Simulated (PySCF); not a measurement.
## Gas-phase XPS of Cu(CO)Ph, computed

Cu(CO)Ph, C7H5CuO (singlet state).
Cartesian coordinates in Å at the PBE0-D3(BJ)/def2-SVP level; atoms count from 1:
```xyz
14
C7H5CuO angstrom
Cu    -0.014   -0.039    2.471
C     -0.020   -0.071    4.314
O     -0.027   -0.086    5.444
C     -0.006   -0.008    0.562
C     -1.192   -0.113   -0.190
C     -1.191   -0.096   -1.586
C      0.011    0.028   -2.281
C      1.204    0.136   -1.569
C      1.189    0.117   -0.174
H     -2.157   -0.212    0.319
H     -2.134   -0.180   -2.135
H      0.017    0.042   -3.375
H      2.153    0.234   -2.105
H      2.148    0.204    0.348
```

Computed with delta-SCF UKS SCAN, pcX-2 on the ionised atom (unc-x2c-TZVPall on a metal), pcseg-1 elsewhere, spin-free X2C (PySCF). Each binding energy is the total energy of the core-ionised species, with the hole localised on one atom, minus that of the ground state; both are solved self-consistently, so orbital relaxation is included.

**Question.** What binding energy does each computed site have?

**Answer.** 
| atom(s) | bonded to | level | binding energy (eV) | 2p1/2 (eV) | above the level's lowest (eV) | count |
| --- | --- | --- | --- | --- | --- | --- |
| Cu1 | 2 C | Cu 2p3/2 | 939.07 | 959.72 | 0.00 | 1 |
| C4 | 2 C and Cu | C 1s | 288.85 | – | 0.00 | 1 |
| C5/C9 | 2 C and H | C 1s | 289.44 | – | +0.59 | 2 |
| C6/C8 | 2 C and H | C 1s | 289.58 | – | +0.73 | 2 |
| C7 | 2 C and H | C 1s | 289.59 | – | +0.74 | 1 |

Lowest listed C 1s: C4, bonded to 2 C and Cu. Highest, 0.74 eV above it: C7, bonded to 2 C and H. The values 289.58 and 289.59 eV lie too close for their order to be trusted.

**Question.** What is the C 1s shift of C7 against C5/C9?

**Answer.** 289.59 − 289.44 = +0.15 eV, or +14 kJ/mol.

**Question.** Which photon energy gives electrons from C 1s of C5/C9 a kinetic energy of 150 eV, and what is their de Broglie wavelength?

**Answer.** hν = 289.44 + 150 = 439.44 eV, recoil neglected; λ = 12.264 Å/√(E/eV) = 1.00 Å.

The first atom of each set that the bonding makes equivalent was ionised and stands for the set. The list is incomplete; no value stands for C 1s of C2 (hole states with ⟨S²⟩ of 1 or more are left out). Spin contamination (⟨S²⟩ against 0.75 for a pure doublet) is marked for C 1s of C4 (0.87), which makes this value less certain. 2p3/2 and 2p1/2 are the ΔSCF energy of one spin-free 2p hole plus the eigenvalues of a spin–orbit and ligand-field matrix of the shell. 2p1/2 minus 2p3/2 (ligand field included): Cu 20.65 eV. Satellites of the metal's 2p lines aren't described. No level of oxygen is listed. Isolated species at its PBE0-D3(BJ)/def2-SVP geometry, gas phase. Metal 2p energies of this one-determinant scheme are less reliable than its 1s energies.

Cost: the PySCF run behind this (14 atoms in its input) took 2.2 min (wall time) on one thread of Arm Neoverse V1, with a peak memory of 0.81 GiB. The host was shared with other jobs, which can slow a run.
